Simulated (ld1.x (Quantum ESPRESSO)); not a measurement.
## Scattering properties, PAW potential for silver

ld1.x (Quantum ESPRESSO) 7.5 input, shortened:

```
&input
   title='Ag', zed=47., rel=2, dft='PZ', iswitch=3,
   config='[Kr] 4d9 5s0 5p0', rel_dist='average'
 /
 &inputp
   pseudotype=3, lpaw=.true., tm=.true., lloc=-1, rcloc=1.55,
   nlcc=.true., new_core_ps=.true., rcore=1.34,
   which_augfun='PSQ', rmatch_augfun_nc=.true.
 /
6
4S  1  0   2.00   0.00  1.50  1.60  0.0
5S  2  0   0.00   0.00  1.50  1.60  0.0
4P  2  1   6.00   0.00  1.30  1.45  0.0
5P  3  1   0.00   0.00  1.30  1.45  0.0
4D  3  2   9.00   0.00  1.40  1.50  0.0
4D  3  2   0.00  -1.55  1.40  1.50  0.0
 &test
   configts(1)='4s2 4p6 4d9 5s0 5p0'
 /
```

Open shells are filled in proportion to 2j + 1 (rel_dist='average').

The phase is arctan(r·u′/u) with u = r·R(r), unwrapped; energies in Ry, scanned from -11 to 5 Ry. A pole is an energy at which the radial function vanishes at the test radius. The pseudo phase is shifted by a multiple of π to meet the all-electron one at the reference energy, and phase errors are pseudo minus all-electron; the curves can meet again beyond the range given. Levels narrower than the energy grid can be missing from the lists of poles.

```json
{"channel": "s", "radius (bohr)": "1.74", "reference energy (Ry)": "-1.55", "poles, all-electron": "-8.29", "poles, pseudo": "-8.29", "unbroken range about the reference energy with phases within 0.05 rad": "the whole range", "phase error 1 Ry above the reference energy (rad)": "+0.000"}
{"channel": "p1/2", "radius (bohr)": "1.74", "reference energy (Ry)": "-1.09", "poles, all-electron": "-5.67", "poles, pseudo": "-5.67", "unbroken range about the reference energy with phases within 0.05 rad": "below 1.4", "phase error 1 Ry above the reference energy (rad)": "-0.002"}
{"channel": "p3/2", "radius (bohr)": "1.74", "reference energy (Ry)": "-1.05", "poles, all-electron": "-5.20", "poles, pseudo": "-5.20", "unbroken range about the reference energy with phases within 0.05 rad": "below 1.4", "phase error 1 Ry above the reference energy (rad)": "-0.002"}
{"channel": "d3/2", "radius (bohr)": "1.74", "reference energy (Ry)": "-2.17", "poles, all-electron": "-0.75", "poles, pseudo": "-0.75", "unbroken range about the reference energy with phases within 0.05 rad": "below 4.8", "phase error 1 Ry above the reference energy (rad)": "-0.000"}
{"channel": "d5/2", "radius (bohr)": "1.74", "reference energy (Ry)": "-2.12", "poles, all-electron": "-0.66", "poles, pseudo": "-0.66", "unbroken range about the reference energy with phases within 0.05 rad": "below 4.9", "phase error 1 Ry above the reference energy (rad)": "-0.000"}
```

The ghost test of this file was not conclusive.

Phases in the p1/2 channel:

```tsv
E (Ry)	all-electron	pseudo
-11.00	1.351	1.350
-10.52	1.341	1.339
-10.04	1.329	1.327
-9.56	1.313	1.312
-9.08	1.294	1.292
-8.60	1.266	1.265
-8.12	1.225	1.223
-7.64	1.150	1.148
-7.16	0.964	0.961
-6.68	0.040	0.035
-6.20	-1.301	-1.301
-5.72	-1.557	-1.558
-5.24	-1.651	-1.652
-4.76	-1.704	-1.705
-4.28	-1.742	-1.743
-3.80	-1.773	-1.774
-3.32	-1.802	-1.803
-2.84	-1.831	-1.832
-2.36	-1.863	-1.863
-1.88	-1.898	-1.899
-1.40	-1.940	-1.940
-0.92	-1.992	-1.992
-0.44	-2.060	-2.060
0.04	-2.151	-2.153
0.52	-2.281	-2.289
1.00	-2.477	-2.499
1.48	-2.774	-2.831
1.96	-3.180	-3.288
2.44	-3.600	-3.735
2.92	-3.920	-4.051
3.40	-4.133	-4.251
3.88	-4.274	-4.383
4.36	-4.370	-4.475
4.84	-4.440	-4.545
```

Run time: the calculation behind this took 2.6 s (wall time) on one thread (processor not recorded).
